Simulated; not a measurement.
Fl, 114 electrons, occupied as [Rn] 5f14 6d10 7s2 7p2 (a chosen configuration; the ground configuration is not known). Calculated with a radial shooting solver on a logarithmic mesh with Libxc functionals: scalar-relativistic Kohn-Sham, r2SCAN, spin-polarised, spherical densities, finite nucleus; open shells are filled with parallel spins first (spin-orbit coupling, left out, can overturn this in heavy ions); meta-GGA in the generalised Kohn-Sham scheme; Fermi nuclear charge, rms radius 6.1 fm (estimated from 0.836 A^(1/3) + 0.57 fm).

Local quantities along the radius. ELF = 1/(1 + alpha^2) is the electron localisation function; alpha = (tau - tau_W)/tau_unif compares the Pauli kinetic energy density with that of the uniform gas (summed over spins). tau is taken from the large components.

```
   r/bohr * ELF (the largest magnitude, 1, reaches the edge; | marks zero)
 0.001159 |                                                      *
 0.001609 |                                                      *
 0.002216 |                                                      *
 0.003051 |                                                      *
 0.004236 |                                                     *
 0.005833 |                                                  *
 0.008097 |                                     *
  0.01115 |                    *
  0.01548 |                    *
  0.02132 |                                  *
  0.02936 |                                         *
  0.04075 |                              *
  0.05612 |                  *
  0.07791 |                                 *
   0.1073 |                                 *
   0.1478 |                  *
   0.2051 |                                    *
   0.2825 |                             *
   0.3921 |                   *
     0.54 |                                   *
   0.7436 |                        *
    1.032 |                           *
    1.422 |                              *
    1.973 |                         *
    2.718 |                      *
    3.773 |                        *
    5.195 |                   *
    7.155 |    *
    9.932 *
```

On this mesh the ELF has minima near r = 0.013, 0.056, 0.15, 0.33, 0.88 bohr, which separate the shells, and maxima near 0.029 (0.76), 0.091 (0.69), 0.24 (0.69), 0.54 (0.65), 1.2 (0.56), 3.8 (0.46).

Time and hardware: the run behind this needed 0.39 s (wall time) on one thread of Intel Xeon Platinum 8488C. The host was shared, so the time is rough.
